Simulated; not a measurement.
Reactions of CH9BSi2 (`B[SiH](C)[SiH3]`).

Gas-phase electronic energies from the program, PBE0-D4/def2-TZVP geometries. CBS: MP2 limit from def2 TZ/QZ plus the TZ coupled-cluster correction, frozen cores. This one scheme is used for every species. Each species was taken in one conformer, which may not be the lowest.

(1) Order these by ΔE at CCSD(T)/CBS, lowest first. (Best estimate.)
A. `B[SiH](C)[SiH3]` + `O[Si]S` → `[SiH3]O[Si]S` + `B[SiH2]C`
B. `B[SiH](C)[SiH3]` + `BC[SiH2]S` → `BC[SiH2]S[SiH3]` + `B[SiH2]C`
C. `B[SiH](C)[SiH3]` + `CC(C)[SiH3]` → `BC(C)C` + `C[SiH]([SiH3])[SiH3]`
D. `B[SiH](C)[SiH3]` + CH₃OH → `CO[SiH](C)[SiH3]` + BH₃
E. `B[SiH](C)[SiH3]` + `COB(O)OC` → trimethyl borate + `B[SiH2][SiH3]`
F. `B[SiH](C)[SiH3]` + `C=CCCO` → `B[SiH](O)[SiH3]` + `C=CCCC`
G. `B[SiH](C)[SiH3]` + `FC[SiH2]F` → `B[SiH2]F` + `C[SiH]([SiH3])CF`
H. `B[SiH](C)[SiH3]` + `CCB(O)O` → `B[SiH2]C` + `CCB(O)O[SiH3]`

Largest T1 diagnostic: 0.015, for `O[Si]S`.

Results:

(1) F (-122.7 kJ/mol), D (-99.6 kJ/mol), A (-91.6 kJ/mol), H (-78.8 kJ/mol), B (-54.4 kJ/mol), C (-29.2 kJ/mol), G (+7.9 kJ/mol), E (+90.5 kJ/mol).

Wall times of runs on species here: PBE0-D4/def2-TZVP vibrational analysis (17 runs), 3.5 s to 5.3 min each. They ran on 2 to 4 threads of various AMD EPYC, Arm Neoverse and Intel Xeon processors (where recorded), plus one NVIDIA H100 GPU for one of the runs. Some shared hosts and GPUs; development build.
